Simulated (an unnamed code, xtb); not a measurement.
## Relative energy of two isomers of C4H7NSSi

Structure a is `[SiH3]c1c[nH]cc1S`, a singlet and structure b is `[SiH3]c1[nH]ccc1S`, a singlet. Both are isolated molecules in the gas phase, relaxed with B3LYP-D3(BJ)/def2-SVP; the shapes shown needn't be the lowest conformers.

a (Å):

| atom | x (Å) | y (Å) | z (Å) |
| --- | --- | --- | --- |
| C | -1.2653 | 0.2848 | -0.5768 |
| C | -0.8968 | 0.5308 | 0.7381 |
| C | 0.9795 | -0.0776 | -0.3397 |
| C | -0.0548 | -0.0964 | -1.2579 |
| N | 0.4504 | 0.3044 | 0.8671 |
| S | 0.0827 | -0.6045 | -2.9532 |
| Si | -2.9706 | 0.4072 | -1.3135 |
| H | -3.4666 | -0.9123 | -1.7995 |
| H | -3.0054 | 1.3643 | -2.4588 |
| H | -3.8994 | 0.9051 | -0.2544 |
| H | -1.4974 | 0.8457 | 1.5892 |
| H | 0.9768 | 0.4009 | 1.7261 |
| H | 2.0349 | -0.3064 | -0.4644 |
| H | 0.0220 | 0.6279 | -3.5166 |

b (Å):

```xyz
14

C    -1.2291    0.4381   -0.6503
C     0.3125    0.0078    0.9511
C     0.6531   -0.7624   -0.1464
C    -0.3130   -0.4869   -1.1561
N    -0.8155    0.7185    0.6348
S    -0.4476   -1.2303   -2.7638
Si   -2.7148    1.1961   -1.4851
H    -3.7422    0.1792   -1.8419
H    -2.3337    1.9520   -2.7110
H    -3.3121    2.1529   -0.5012
H    -1.2873    1.3605    1.2593
H     0.7834    0.0988    1.9276
H     1.4935   -1.4482   -0.2248
H     0.4121   -0.4104   -3.4190
```

Problem. Estimate E(b) − E(a) at the level CCSD(T)/def2-SVP + ΔMP2/def2-TZVPP.

Solution. Too close to call at this level: CCSD(T)/def2-SVP + ΔMP2/def2-TZVPP gives E(b) − E(a) = +1.86 kJ/mol.

Level by level:

```tsv
level	geometry	E(b) − E(a) (kJ/mol)	departure from the last row (kJ/mol)	job, with rough time for the two
GFN2-xTB	GFN2-xTB	−4.49	−6.35	optimisation
HF/STO-3G	GFN2-xTB	−1.28	−3.14	single point, 0.44 s
r2SCAN-D4/def2-SVP	GFN2-xTB	−0.23	−2.09	single point, 3.7 s
B3LYP-D3(BJ)/def2-SVP	B3LYP-D3(BJ)/def2-SVP	+0.45	−1.41	optimisation, 98 s
HF/def2-SVP	B3LYP-D3(BJ)/def2-SVP	+4.81	+2.95	part of the CCSD(T) run
MP2/def2-SVP	B3LYP-D3(BJ)/def2-SVP	+1.15	−0.71	part of the CCSD(T) run
CCSD(T)/def2-SVP	B3LYP-D3(BJ)/def2-SVP	+2.51	+0.65	single point
CCSD(T)/def2-SVP + ΔMP2/def2-TZVPP	B3LYP-D3(BJ)/def2-SVP	+1.86		single point, 45 s
```

As drawn, both hold the same kinds of bond in the same numbers.

The largest departure from CCSD(T)/def2-SVP + ΔMP2/def2-TZVPP is that of GFN2-xTB, 6.35 kJ/mol. The last row adds to CCSD(T) the change of the MP2 difference between the two basis sets, here −0.65 kJ/mol.

With thermal terms from frequencies at re-optimised GFN2-xTB minima (ideal gas, soft modes damped towards free rotors, one conformer each, 298.15 K, 1 atm): on the last row, ΔE + ΔZPE = +2.03, ΔH = +2.17, ΔG = +1.72 kJ/mol.

The correlated steps freeze 15 core orbitals. Codes used: unnamed code, xtb 6.7.1; the last row on 2 threads of Intel(R) Xeon(R) 6975P-C (Granite Rapids) on a shared host.
